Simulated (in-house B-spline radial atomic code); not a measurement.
**U VII (U6+): [Xe] 4f14 5d10 6s2 6p6**

Level of theory: Dirac-Hartree-Fock, average of configuration, Fermi nucleus of rms radius 5.8571 fm; calculated with a B-spline radial code for spherical atoms.

Effective charges: Z_r = [3n² - l(l+1)]/(2<r>) from the radius, Z_e = n√(-2ε) from the energy, and Slater's rules. Values are occupation-weighted means over j. An effective charge above Z reflects the relativistic contraction of the inner shells.

| shell | electrons | ε (eV) | <r> (bohr) | Z_r | Z_e | Slater |
| --- | --- | --- | --- | --- | --- | --- |
| 1s | 2 | -116510 | 0.01366 | 109.82 | 92.54 | 91.70 |
| 2s | 2 | -22012 | 0.05653 | 106.14 | 80.45 | 87.85 |
| 2p | 6 | -18648 | 0.05263 | 95.01 | 74.04 | 87.85 |
| 3s | 2 | -5699 | 0.147 | 91.81 | 61.40 | 80.75 |
| 3p | 6 | -4736.9 | 0.1505 | 83.08 | 55.98 | 80.75 |
| 3d | 10 | -3751.9 | 0.1385 | 75.84 | 49.82 | 70.85 |
| 4s | 2 | -1554.8 | 0.3198 | 75.05 | 42.76 | 64.25 |
| 4p | 6 | -1231 | 0.3417 | 67.32 | 38.05 | 64.25 |
| 4d | 10 | -859.33 | 0.3569 | 58.85 | 31.79 | 52.85 |
| 4f | 14 | -483.61 | 0.3543 | 50.81 | 23.85 | 41.45 |
| 5s | 2 | -418.31 | 0.6695 | 56.01 | 27.72 | 34.35 |
| 5p | 6 | -313.39 | 0.7445 | 49.03 | 24.00 | 34.35 |
| 5d | 10 | -186 | 0.8719 | 39.57 | 18.49 | 20.85 |
| 6s | 2 | -125.15 | 1.415 | 38.17 | 18.20 | 14.25 |
| 6p | 6 | -93.012 | 1.629 | 32.54 | 15.69 | 14.25 |

The least bound orbital is 6p3/2 at -88.94 eV, and it is also the most diffuse (<r> = 1.681 bohr).

Spin-orbit splittings of the orbital energies (j = l + 1/2 above j = l - 1/2 when positive): 2p 3831 eV, 3p 891.9 eV, 3d 179.5 eV, 4p 235.6 eV, 4d 43.63 eV, 4f 11.22 eV, 5p 56 eV, 5d 8.651 eV, 6p 12.22 eV.

For the 1s electron the small component carries 12.7 % of the norm, the zero-frequency Breit interaction raises the level by 510.9 eV, self-energy by 350 eV, and vacuum polarisation lowers it by 87.19 eV.

The density falls to 0.001 bohr⁻³ at 3.2 bohr; Σ<r²> = 40.515 bohr² gives, by the non-relativistic formula and without the paramagnetism of open shells, a Langevin diamagnetic susceptibility of -32.09×10⁻⁶ cm³/mol.

Timing: a run of the calculation behind this took 1.3 s (wall time) on one thread (processor not recorded).
